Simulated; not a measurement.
All-electron atom: Ra V in [Hg] 6p4. Calculated with a radial shooting solver on a logarithmic mesh with Libxc functionals: scalar-relativistic Kohn-Sham, PBE, spin-polarised, spherical densities, finite nucleus; open shells are filled with parallel spins first (spin-orbit coupling, left out, can overturn this in heavy ions); Fermi nuclear charge, rms radius 5.7211 fm.

Radial electron density D(r) = 4 pi r^2 rho(r):

```
   r/bohr * D(r) (the largest magnitude, 170, reaches the edge; | marks zero)
 0.002487 |                 *
 0.003344 |                       *
 0.004496 |                             *
 0.006044 |                                    *
 0.008062 |                                       *
  0.01084 |                                       *
  0.01457 |                                    *
  0.01959 |                                   *
  0.02634 |                                        *
  0.03541 |                                                  *
  0.04723 |                                                      *
  0.06351 |                                               *
  0.08538 |                                           *
   0.1148 |                                                   *
   0.1543 |                                              *
   0.2075 |                               *
   0.2768 |                                  *
   0.3721 |                                *
   0.5003 |                *
   0.6726 |          *
   0.9043 |       *
    1.206 |   *
    1.622 | *
     2.18 |*
    2.931 *
    3.941 *
    5.298 *
```

D(r) has 4 maxima, at r = 0.00931, 0.0450, 0.125, 0.315 bohr, and minima at 0.0185, 0.0801, 0.225 bohr, inside which lie 1.85, 10.94, 30.17 electrons.

Run time: the run behind this took 0.32 s on one thread (processor not recorded).
